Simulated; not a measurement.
Results of a calculation; reference values are marked as such.
The mean radii <r> (bohr) of the occupied orbitals of an atom or ion are listed with their occupations. Level of theory: non-relativistic Kohn-Sham, PBE, spin-polarised, spherical densities, point nucleus (a radial shooting solver on a logarithmic mesh with Libxc functionals).

| orbital | occ. | <r> |
|---|---|---|
| 1s down | 1 | 0.01719 |
| 1s up | 1 | 0.01719 |
| 2s up | 1 | 0.07208 |
| 2s down | 1 | 0.07208 |
| 2p up | 3 | 0.06082 |
| 2p down | 3 | 0.06082 |
| 3s up | 1 | 0.1787 |
| 3s down | 1 | 0.1786 |
| 3p up | 3 | 0.1696 |
| 3p down | 3 | 0.1695 |
| 3d up | 5 | 0.1473 |
| 3d down | 5 | 0.1472 |
| 4s up | 1 | 0.3602 |
| 4s down | 1 | 0.3604 |
| 4p up | 3 | 0.3569 |
| 4p down | 3 | 0.3570 |
| 4d up | 5 | 0.3460 |
| 4d down | 5 | 0.3462 |
| 4f up | 1 | 0.3174 |

Name the element and its charge. Open shells, if any, are filled with parallel spins first.

Answer. Z = 88, radium, charge +41: Ra41+ in [Kr] 4d10 4f1. The 1s radius gives Z: for a bare nucleus <r> = 1.5/Z, 0.01705 bohr for Z = 88, and screening makes it slightly larger (0.01719 here). The occupations add up to 47, and the charge is Z minus that.

Time and hardware: the calculation behind this needed 0.16 s (wall time) on one thread (processor not recorded).
